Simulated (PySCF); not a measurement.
Ligands exchanged one at a time, Ga OCH3-C2H5. Gas-phase values, no solvent. One relaxed conformer stands for each flexible species; it need not be the lowest. Strings in code marks are SMILES.

The four lowest singlet excitations (Tamm–Dancoff). All values below come from PySCF with PBE0-D3(BJ)/def2-TZVP // PBE0-D3(BJ)/def2-SVP. Excitations are Tamm–Dancoff values on a coarser integration grid. The basis has no diffuse functions, so Rydberg states are missing or too high.

```tsv
state	energy (eV)	wavelength (nm)	oscillator strength
S1	5.60	222	0.000
S2	5.60	221	0.000
S3	6.17	201	0.021
S4	6.17	201	0.021
```

### Question
Say which member gives these states.
A. `C[CH2][Ga]([O]C)[O]C`
B. `C[CH2][Ga]([CH2]C)[CH2]C`
C. `C[O][Ga]([O]C)[O]C`
D. `C[CH2][Ga]([CH2]C)[O]C`

### Answer
C, `C[O][Ga]([O]C)[O]C`
